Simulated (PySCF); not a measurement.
Inner-shell spinors of the heavy atoms in SMILES N#CC[SeH], C$_{2}$H$_{3}$NSe

Molfile (atoms numbered from 1):
```
C2H3NSe
     RDKit          3D

  7  6  0  0  0  0  0  0  0  0999 V2000
    1.9674   -1.2263   -0.0141 N   0  0  0  0  0  0  0  0  0  0  0  0
    1.1323   -0.4247   -0.0065 C   0  0  0  0  0  0  0  0  0  0  0  0
    0.0681    0.5589    0.0224 C   0  0  0  0  0  0  0  0  0  0  0  0
   -1.6172   -0.0924   -0.7470 Se  0  0  0  0  0  2  0  0  0  0  0  0
    0.3483    1.4299   -0.5880 H   0  0  0  0  0  0  0  0  0  0  0  0
   -0.1003    0.9055    1.0515 H   0  0  0  0  0  0  0  0  0  0  0  0
   -1.7646   -1.1800    0.2319 H   0  0  0  0  0  0  0  0  0  0  0  0
  1  2  3  0
  2  3  1  0
  3  4  1  0
  3  5  1  0
  3  6  1  0
  4  7  1  0
M  END
```

[PySCF integrals, density fitting: core levels; PBE0/pcJ-1 (dyall-v2z on Se), isolated molecule, Gaussian nuclear model, structure from PBE0-D3(BJ)/def2-SVP]

Spinor energies are not binding energies: they lack relaxation and carry the functional's self-interaction error, while the splittings of deep shells compare well with spectra.

Question: List the spinor energies −ε of Se4 between 25 eV and 9 keV with their spin–orbit splittings (two-component X2C with spin–orbit coupling (screened-nuclear two-electron part)).

Answer: 
```
shell  −ε (eV)  splitting (eV)
   2s   1628.0                
2p1/2   1458.7           41.62
2p3/2   1417.1                
   3s   222.55                
3p1/2   164.28            5.97
3p3/2   158.31                
3d3/2    57.89            0.90
3d5/2    56.99
```

Question: What binding energies does ΔSCF with one localised hole give?

Answer: 
| atom | line | binding energy (eV) | −ε less binding energy (eV) | partner line (eV) |
| --- | --- | --- | --- | --- |
| Se4 | 3d5/2 | 62.25 | -5.26 | 3d3/2 63.15 |

−ε falls short of the binding energy where the functional's self-interaction lifts the orbital by more than relaxation lowers the ion. The partner line adds the orbital splitting. Absolute values are off by a few eV, shifts between compounds are better.

Timing: the PySCF run behind this (7 atoms in its input) needed 42 s of wall time on one thread of Arm Neoverse V1, with a peak memory of 0.94 GiB. The host was shared, so the time is rough.
